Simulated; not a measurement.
Cost and result up the ladder for SnH2Me(vinyl) (C₃H₈Sn) (12 atoms). The state is a singlet with charge 0. Geometry: r2SCAN-D4/def2-SVP.

Cartesian coordinates in Å:
```
C -0.407 -1.959 -0.894
C 0.867 0.893 0.750
C 1.065 2.155 0.342
Sn -0.906 -0.222 0.285
H -1.684 -0.727 1.734
H -1.945 0.829 -0.594
H -1.314 -2.531 -1.135
H 0.284 -2.607 -0.335
H 0.078 -1.647 -1.831
H 1.654 0.407 1.345
H 0.324 2.703 -0.253
H 1.984 2.705 0.585
```

The program on 2 threads of AMD EPYC 9R14 on a shared host. Times are rough, and most runs start from the orbitals of an earlier one. PBE0-D4/def2-TZVP serves as the yardstick here, not as an exact answer. Differences are given only for rows in sets of like size (and for xTB, whose basis is part of the method), since another set adds its own error. Binding counts from free atoms at the same level (C triplet, Sn triplet, H doublet; other spins of the atoms weren't run), without zero-point energy or a counterpoise term.

In the def2 sets Sn takes a core potential; there is no spin–orbit coupling. Correlated methods freeze 7 core orbitals; core or outer-core shells of Sn are correlated, in sets that lack core-valence functions. The rows differ in basis, and correlated rows in double-zeta sets carry the largest basis error. Another isomer (singlet) lies 0.03 eV lower at PBE-D4/def2-SVP; other spin states weren't run for this one.

Run but left out: HF/STO-3G (restricted singlet, unstable in another Hartree–Fock run and untested here).

Correlated methods converge slowly with the basis, most of all in double-zeta sets.

| level | functions | wall time | binding energy per atom (eV) | difference from PBE0-D4/def2-TZVP (eV) | remarks |
| --- | --- | --- | --- | --- | --- |
| PBE-D4/def2-SVP | 108 | 0.9 s | 3.68 | – | – |
| LDA (SPW92)/def2-TZVP | 191 | 1.1 s | 4.10 | 0.47 | – |
| PBE0-D4/def2-SVP | 108 | 1.2 s | 3.64 | – | – |
| PBE-D4/def2-TZVP (with forces) | 191 | 2.1 s | 3.67 | 0.04 | – |
| PBE0-D4/def2-TZVP | 191 | 2.5 s | 3.63 | 0.00 | – |
| MP2/def2-TZVP | 191 | 2.5 s | 3.51 | -0.12 | restricted SCF unstable in HF |
| r2SCAN-D4/def2-TZVP | 191 | 3.2 s | 3.63 | 0.00 | – |
| r2SCANh-D4/def2-TZVP | 191 | 3.6 s | 3.61 | -0.02 | – |
| CCSD(T)/def2-SVP | 108 | 8.5 s | 3.47 | – | restricted SCF unstable |
